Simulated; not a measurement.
input.yaml

```yaml
crystal:
  periodic: [false, false, false]
  atoms:
    - { symbol: Si, position_ang: [0.431436, -0.234081, -0.366397] }
    - { symbol: O, position_ang: [-0.073423, -0.026587, 2.460878] }
    - { symbol: Si, position_ang: [-1.570697, -0.523061, 3.084123] }
    - { symbol: H, position_ang: [-2.2091, -1.596299, 2.242398] }
    - { symbol: H, position_ang: [-1.40196, -1.04751, 4.486708] }
    - { symbol: H, position_ang: [-2.442193, 0.695278, 3.079384] }
    - { symbol: F, position_ang: [0.651027, -0.235137, -1.989224] }
    - { symbol: H, position_ang: [0.924797, 1.074313, 0.150538] }
    - { symbol: H, position_ang: [-0.995957, -0.599308, -0.125511] }
    - { symbol: Br, position_ang: [1.775687, -1.906606, 0.445588] }
    - { symbol: H, position_ang: [0.662784, -0.6665, 2.630316] }
basis:
  gaussian: { orbitals: def2-SVP }
hamiltonian:
  xc: pbe
  dispersion: d4
relax:
  f_tol: 0.03
  max_steps: 50
output:
  orbitals: {}
```

Run as:

```bash
$ dft run input.yaml --threads 4 --pin off --max-ram 5120MiB --backend cpu --events-out ev --progress --plain --runs-dir out
```

Hardware: 4 threads of Arm Neoverse V1, on a shared host.

Problem. Roughly how long does this run take, and how much memory?

Solution. 20 s, with a peak of 0.18 GiB, for 12 ionic steps.
